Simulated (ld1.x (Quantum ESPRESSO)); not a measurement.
# Building the ultrasoft potential for Ca (Z = 20) (PBE, scalar-relativistic).

Input for ld1.x (Quantum ESPRESSO) 7.5:

```
&input
   title='Ca', zed=20., rel=1, dft='PBE', iswitch=3,
   config='[Ar] 3d0 4s1 4p1',
   nld=3, rlderiv=3.70, eminld=-6.0, emaxld=5.0, deld=0.02
 /
 &inputp
   pseudotype=3, tm=.true., lloc=-1, rcloc=2.65,
   nlcc=.true., new_core_ps=.true.,
   which_augfun='PSQ', rmatch_augfun_nc=.true.,
   file_pseudopw='Ca.UPF', file_wfcaegen='ae.wfc', file_wfcncgen='nc.wfc', file_beta='beta', file_chi='chi', file_wfcusgen='us.wfc'
 /
6
3S  1  0   2.00   0.00  1.50  1.70  0.0
4S  2  0   1.00   0.00  1.50  1.70  0.0
3P  2  1   6.00   0.00  1.70  2.05  0.0
4P  3  1   1.00   0.00  1.70  2.05  0.0
3D  3  2   0.00   0.00  3.10  3.40  0.0
3D  3  2   0.00   1.25  3.10  3.40  0.0
 &test
   configts(1)='3s2 3p6 3d0 4s1 4p1'
 /
```

Command:

```bash
ld1.x < Ca.in > Ca.out
```

The program printed (shortened: banner, matrices, multipoles, cross overlaps and the repeated all-electron block are left out):

```
Program LD1 v.7.5
     --------------------------- All-electron run ----------------------------

     Ca
     scalar relativistic calculation

     atomic number is 20.00
     dft =PBE   lsd =0 sic =0 latt =0  beta=0.20 tr2=1.0E-14
     Exchange-correlation= PBE
                           (   1   4   3   4   0   0   0)
     mesh =1169 r(mesh) =  99.90979 a.u. xmin = -7.00 dx = 0.01250
     1 Ry =  13.60569312 eV, c = 137.03599908

     n l     nl                  e(Ry)          e(Ha)          e(eV)
     1 0     1S 1( 2.00)      -290.3788      -145.1894     -3950.8055
     2 0     2S 1( 2.00)       -30.5582       -15.2791      -415.7649
     2 1     2P 1( 6.00)       -24.7052       -12.3526      -336.1311
     3 0     3S 1( 2.00)        -3.5613        -1.7807       -48.4542
     3 1     3P 1( 6.00)        -2.1573        -1.0787       -29.3518
     3 2     3D 1( 0.00)        -0.2227        -0.1114        -3.0303
     4 0     4S 1( 1.00)        -0.3248        -0.1624        -4.4194
     4 1     4P 1( 1.00)        -0.1427        -0.0713        -1.9414

     final scf error:  2.5E-15 reached in  26 iterations

     Etot =   -1360.474315 Ry,    -680.237158 Ha,  -18510.196032 eV

     Ekin =    1369.722489 Ry,     684.861245 Ha,   18636.023853 eV
     Encl =   -3229.283457 Ry,   -1614.641728 Ha,  -43936.639722 eV
     Eh   =     570.974714 Ry,     285.487357 Ha,    7768.506737 eV
     Exc  =     -71.888061 Ry,     -35.944031 Ha,    -978.086900 eV

     normalization and overlap integrals

     s(1S/1S) =  1.000000  <r> =   0.0768  <r2> =    0.0079  r(max) =   0.0500
     s(2S/2S) =  1.000000  <r> =   0.3643  <r2> =    0.1572  r(max) =   0.2987
     s(2P/2P) =  1.000000  <r> =   0.3278  <r2> =    0.1330  r(max) =   0.2477
     s(3S/3S) =  1.000000  <r> =   1.1552  <r2> =    1.5398  r(max) =   0.9918
     s(3P/3P) =  1.000000  <r> =   1.2682  <r2> =    1.8967  r(max) =   1.0427
     s(3D/3D) =  1.000000  <r> =   2.1824  <r2> =    6.5665  r(max) =   1.2577
     s(4S/4S) =  1.000000  <r> =   3.9384  <r2> =   17.7653  r(max) =   3.3343
     s(4P/4P) =  1.000000  <r> =   5.1801  <r2> =   31.0371  r(max) =   4.2813

     ------------------------ End of All-electron run ------------------------

     --------------------- Generating US pseudopotential ---------------------

      Generating local potential from pseudized AE potential:
      Matching radius rcloc =   2.6500

      Local pseudo, rcloc= 2.663 Estimated cut-off energy=     3.51 Ry

      Computing core charge for nlcc:

       r > 0.61 : true rho core
      Core charge pseudized with two Bessel functions
      Integrated core pseudo-charge :   5.82
      Wfc-us  3S rcutus= 1.698  Estimated cut-off energy=    18.22 Ry
      Wfc-us  4S rcutus= 1.698  Estimated cut-off energy=    35.71 Ry
      Wfc-us  3P rcutus= 2.074  Estimated cut-off energy=    19.56 Ry
      Wfc-us  4P rcutus= 2.074  Estimated cut-off energy=    36.58 Ry
      Wfc-us  3D rcutus= 3.419  Estimated cut-off energy=     9.93 Ry
      Wfc-us  3D rcutus= 3.419  Estimated cut-off energy=     9.85 Ry

     Q pseudized with Bessel functions
     Expected ecutrho=     149.2536 due to l1=  0   l2=  2

     ------------------- End of pseudopotential generation -------------------

     Computing logarithmic derivative in   3.70817
     Computing logarithmic derivative in   3.70817
     Computing the partial wave expansion
     R is outside the sphere for l=    0 j= 0.00
     R is outside the sphere for l=    0 j= 0.00
     R is outside the sphere for l=    1 j= 0.00
     R is outside the sphere for l=    1 j= 0.00
     R is outside the sphere for l=    2 j= 0.00
     R is outside the sphere for l=    2 j= 0.00

     ---------------------- Testing the pseudopotential ----------------------

     Ca
     scalar relativistic calculation

     atomic number is 20.00   valence charge is 10.00
     dft =PBE   lsd =0 sic =0 latt =0  beta=0.20 tr2=1.0E-14
     mesh =1169 r(mesh) =  99.90979 xmin = -7.00 dx = 0.01250

     n l     nl             e AE (Ry)        e PS (Ry)    De AE-PS (Ry)
     1 0     3S   1( 2.00)       -3.56132       -3.56129       -0.00003
     2 1     3P   1( 6.00)       -2.15731       -2.15728       -0.00003
     3 2     3D   1( 0.00)       -0.22273       -0.22271       -0.00002
     2 0     4S   1( 1.00)       -0.32482       -0.32481       -0.00001
     3 1     4P   1( 1.00)       -0.14269       -0.14269       -0.00000

     eps = 5.4E-16  iter =  6

     Etot =   -1360.474315 Ry,    -680.237158 Ha,  -18510.196032 eV
     Etotps =   -92.796108 Ry,     -46.398054 Ha,   -1262.555372 eV

     Ekin =      20.183040 Ry,      10.091520 Ha,     274.604253 eV
     Encl =    -132.547919 Ry,     -66.273959 Ha,   -1803.406306 eV
     Ehrt =      55.796456 Ry,      27.898228 Ha,     759.149462 eV
     Ecxc =     -30.147847 Ry,     -15.073924 Ha,    -410.182355 eV
     (Ecc =     -19.031571 Ry,      -9.515786 Ha,    -258.937717 eV)
     Epseu=      -6.079839 Ry,      -3.039920 Ha,     -82.720427 eV

     ---------------------- End of pseudopotential test ----------------------
```

Generation and configuration tests took about 1.6 s on one core of a shared server CPU.

Transferability test of the new file with ld1.x, input:

```
&input
   title='Ca', zed=20., rel=1, dft='PBE', iswitch=2,
   config='[Ar] 3d0 4s1 4p1'
 /
 &test
   file_pseudo='Ca.UPF', nconf=8,
   configts(1)='3s2 3p6 3d0 4s1 4p1',
   configts(2)='3s2 3p6 3d0 4s2 4p0',
   configts(3)='3s2 3p6 3d0 4s1 4p0',
   configts(4)='3s2 3p6 3d0 4s0 4p0',
   configts(5)='3s1 3p6 3d0 4s2 4p0',
   configts(6)='3s2 3p6 3d0 4s0 4p1',
   configts(7)='3s2 3p5 3d0 4s2 4p0',
   configts(8)='3s2 3p6 3d1 4s0 4p0'
 /
```

```bash
ld1.x < Ca.test.in > Ca.test.out
```

Pseudopotential blocks of its output, shortened (energy terms left out; the distinct warnings before each block abridged to one line each):

```
     ---------------------- Testing the pseudopotential ----------------------

     n l     nl             e AE (Ry)        e PS (Ry)    De AE-PS (Ry)
     1 0     3S   1( 2.00)       -3.56132       -3.56129       -0.00003
     2 1     3P   1( 6.00)       -2.15731       -2.15728       -0.00003
     3 2     3D   1( 0.00)       -0.22273       -0.22271       -0.00002
     2 0     4S   1( 1.00)       -0.32482       -0.32481       -0.00001
     3 1     4P   1( 1.00)       -0.14269       -0.14269       -0.00000

     eps = 5.4E-16  iter =  6

     Etot =   -1360.474315 Ry,    -680.237158 Ha,  -18510.196032 eV
     Etotps =   -92.796108 Ry,     -46.398054 Ha,   -1262.555372 eV

     ---------------------- End of pseudopotential test ----------------------

          ---------------------- Testing the pseudopotential ----------------------

     n l     nl             e AE (Ry)        e PS (Ry)    De AE-PS (Ry)
     1 0     3S   1( 2.00)       -3.46117       -3.46053       -0.00065
     2 1     3P   1( 6.00)       -2.05856       -2.05805       -0.00051
     3 2     3D   1( 0.00)       -0.14307       -0.14314        0.00007
     2 0     4S   1( 2.00)       -0.27681       -0.27684        0.00002
     3 1     4P   1( 0.00)       -0.10309       -0.10310        0.00001

     eps = 2.3E-15  iter =  9

     Etot =   -1360.652303 Ry,    -680.326152 Ha,  -18512.617684 eV
     Etotps =   -92.974102 Ry,     -46.487051 Ha,   -1264.977106 eV
     dEtot_ae =      -0.177988 Ry
     dEtot_ps =      -0.177994 Ry,   Delta E=       0.000006 Ry

     ---------------------- End of pseudopotential test ----------------------

          ---------------------- Testing the pseudopotential ----------------------

     n l     nl             e AE (Ry)        e PS (Ry)    De AE-PS (Ry)
     1 0     3S   1( 2.00)       -3.96840       -3.96662       -0.00178
     2 1     3P   1( 6.00)       -2.56374       -2.56228       -0.00146
     3 2     3D   1( 0.00)       -0.61281       -0.61202       -0.00079
     2 0     4S   1( 1.00)       -0.65894       -0.65890       -0.00005
     3 1     4P   1( 0.00)       -0.43600       -0.43599       -0.00001

     eps = 6.4E-15  iter = 13

     Etot =   -1360.188587 Ry,    -680.094293 Ha,  -18506.308498 eV
     Etotps =   -92.510378 Ry,     -46.255189 Ha,   -1258.667814 eV
     dEtot_ae =       0.285728 Ry
     dEtot_ps =       0.285730 Ry,   Delta E=      -0.000002 Ry

     ---------------------- End of pseudopotential test ----------------------

          ---------------------- Testing the pseudopotential ----------------------

     n l     nl             e AE (Ry)        e PS (Ry)    De AE-PS (Ry)
     1 0     3S   1( 2.00)       -4.57425       -4.57053       -0.00372
     2 1     3P   1( 6.00)       -3.16483       -3.16194       -0.00289
     3 2     3D   1( 0.00)       -1.17112       -1.16808       -0.00304
     2 0     4S   1( 0.00)       -1.06864       -1.06939        0.00075
     3 1     4P   1( 0.00)       -0.78384       -0.78484        0.00100

     eps = 1.5E-15  iter =  7

     Etot =   -1359.319767 Ry,    -679.659883 Ha,  -18494.487606 eV
     Etotps =   -91.641401 Ry,     -45.820701 Ha,   -1246.844785 eV
     dEtot_ae =       1.154548 Ry
     dEtot_ps =       1.154707 Ry,   Delta E=      -0.000159 Ry

     ---------------------- End of pseudopotential test ----------------------

          Warning: n=1, l=0 expected 0 nodes, found 1
     Warning: n=2, l=1 expected 0 nodes, found 1
     ---------------------- Testing the pseudopotential ----------------------

     n l     nl             e AE (Ry)        e PS (Ry)    De AE-PS (Ry)
     1 0     3S   1( 1.00)       -4.53521       -4.54652        0.01131  !
     2 1     3P   1( 6.00)       -3.09612       -3.10391        0.00779  !
     3 2     3D   1( 0.00)       -1.02541       -1.01144       -0.01397  !
     2 0     4S   1( 2.00)       -0.80226       -0.79998       -0.00228
     3 1     4P   1( 0.00)       -0.53608       -0.52921       -0.00687  !

     eps = 6.7E-15  iter = 13

     Etot =   -1356.666513 Ry,    -678.333256 Ha,  -18458.388240 eV
     Etotps =   -88.984981 Ry,     -44.492490 Ha,   -1210.702343 eV
     dEtot_ae =       3.807803 Ry
     dEtot_ps =       3.811127 Ry,   Delta E=      -0.003325 Ry

     ---------------------- End of pseudopotential test ----------------------

          ---------------------- Testing the pseudopotential ----------------------

     n l     nl             e AE (Ry)        e PS (Ry)    De AE-PS (Ry)
     1 0     3S   1( 2.00)       -4.06049       -4.06036       -0.00013
     2 1     3P   1( 6.00)       -2.65401       -2.65388       -0.00013
     3 2     3D   1( 0.00)       -0.68845       -0.68772       -0.00074
     2 0     4S   1( 0.00)       -0.70508       -0.70503       -0.00005
     3 1     4P   1( 1.00)       -0.48015       -0.48010       -0.00005

     eps = 9.4E-16  iter = 12

     Etot =   -1359.964547 Ry,    -679.982274 Ha,  -18503.260289 eV
     Etotps =   -92.286358 Ry,     -46.143179 Ha,   -1255.619868 eV
     dEtot_ae =       0.509768 Ry
     dEtot_ps =       0.509750 Ry,   Delta E=       0.000018 Ry

     ---------------------- End of pseudopotential test ----------------------

          ---------------------- Testing the pseudopotential ----------------------

     n l     nl             e AE (Ry)        e PS (Ry)    De AE-PS (Ry)
     1 0     3S   1( 2.00)       -4.50012       -4.50598        0.00586  !
     2 1     3P   1( 5.00)       -3.06377       -3.06700        0.00322
     3 2     3D   1( 0.00)       -0.99961       -0.98579       -0.01382  !
     2 0     4S   1( 2.00)       -0.79959       -0.79768       -0.00191
     3 1     4P   1( 0.00)       -0.53490       -0.52926       -0.00564  !

     eps = 2.9E-15  iter = 12

     Etot =   -1358.104252 Ry,    -679.052126 Ha,  -18477.949684 eV
     Etotps =   -90.425783 Ry,     -45.212891 Ha,   -1230.305450 eV
     dEtot_ae =       2.370063 Ry
     dEtot_ps =       2.370326 Ry,   Delta E=      -0.000263 Ry

     ---------------------- End of pseudopotential test ----------------------

          ---------------------- Testing the pseudopotential ----------------------

     n l     nl             e AE (Ry)        e PS (Ry)    De AE-PS (Ry)
     1 0     3S   1( 2.00)       -3.68047       -3.68083        0.00036
     2 1     3P   1( 6.00)       -2.29163       -2.29216        0.00053
     3 2     3D   1( 1.00)       -0.41801       -0.42086        0.00285
     2 0     4S   1( 0.00)       -0.56393       -0.56331       -0.00062
     3 1     4P   1( 0.00)       -0.36433       -0.36390       -0.00043

     eps = 1.5E-15  iter = 14

     Etot =   -1360.087209 Ry,    -680.043605 Ha,  -18504.929187 eV
     Etotps =   -92.411284 Ry,     -46.205642 Ha,   -1257.319568 eV
     dEtot_ae =       0.387106 Ry
     dEtot_ps =       0.384824 Ry,   Delta E=       0.002282 Ry

     ---------------------- End of pseudopotential test ----------------------
```
